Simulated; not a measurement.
Reactions of C₃H₄ClFSi (`C#CC[SiH](F)Cl`).

Gas-phase electronic energies from the program, PBE0-D4/def2-TZVP geometries. CCSD(T)/CBS adds triple-zeta CCSD(T) − MP2 to the extrapolated MP2 energy (def2 sets, frozen cores). This one scheme is used for every species. Functionals use def2-TZVPP. Elements past krypton have def2 core potentials. For Ge, I, Sn outer-core shells are correlated without core-valence functions, which leaves a few kJ/mol of doubt a bond. Scalar relativity is left out up to krypton. Each species was taken in one conformer, which may not be the lowest.

```
                                                                  reaction  CCSD(T)/CBS(def2) (kJ/mol)
         `C#CC[SiH](F)Cl` + `F[CH2][GeH3]` → `F[SiH](Cl)[GeH3]` + `C#CCCF`                          -1
`C#CC[SiH](F)Cl` + `[NH2][SnH2][OH]` → `C#C[O][SnH2][NH2]` + `C[SiH](F)Cl`                          31
                             `C#CC[SiH](F)Cl` + H₂ → `C[SiH](F)Cl` + `C#C`                           ?
                                     `C#CC[SiH](F)Cl` → `FC(Cl)=C=C[SiH3]`                         410
     `C#CC[SiH](F)Cl` + `CC(=O)OC(C)C` → `CC(C)O[SiH](F)Cl` + `C#CCC(C)=O`                           ?
                      `C#CC[SiH](F)Cl` + `C#CN` → `C#CCNC#C` + `F[SiH2]Cl`                          82
                            `C#CC[SiH](F)Cl` + HI → `F[SiH](Cl)I` + `C#CC`                         -78
                          `C#CC[SiH](F)Cl` + HCl → `F[SiH](Cl)Cl` + `C#CC`                         -95
                                     `C#CC[SiH](F)Cl` → `F[Si]Cl` + `C#CC`                           ?
                `C#CC[SiH](F)Cl` + `CCF` → `C[C@H](F)[Si@H](F)Cl` + `C#CC`                          24
```

(1) Fill in the missing values. (An estimate is asked.)

Largest T1 diagnostic: 0.014, for `C#C[O][SnH2][NH2]`.

## Answers

(1) Computed: `C#CC[SiH](F)Cl` + H₂ → `C[SiH](F)Cl` + `C#C`: -48.3 kJ/mol; `C#CC[SiH](F)Cl` + `CC(=O)OC(C)C` → `CC(C)O[SiH](F)Cl` + `C#CCC(C)=O`: -56.3 kJ/mol; `C#CC[SiH](F)Cl` → `F[Si]Cl` + `C#CC`: +151.6 kJ/mol.

Wall times of runs on species here (2 to 17 atoms): PBE0-D4/def2-TZVPP single point (24 runs), 0.05 to 3.6 s each on 2 to 4 threads, plus one NVIDIA H100 GPU for 2 of the runs; PBE0-D4/def2-TZVP vibrational analysis (17 runs), 0.15 s to 1.8 min each on 2 to 4 threads. They ran on various AMD EPYC, Arm Neoverse and Intel Xeon processors (where recorded). Some hosts and some GPUs were shared, so the times are rough. The program was a development build.
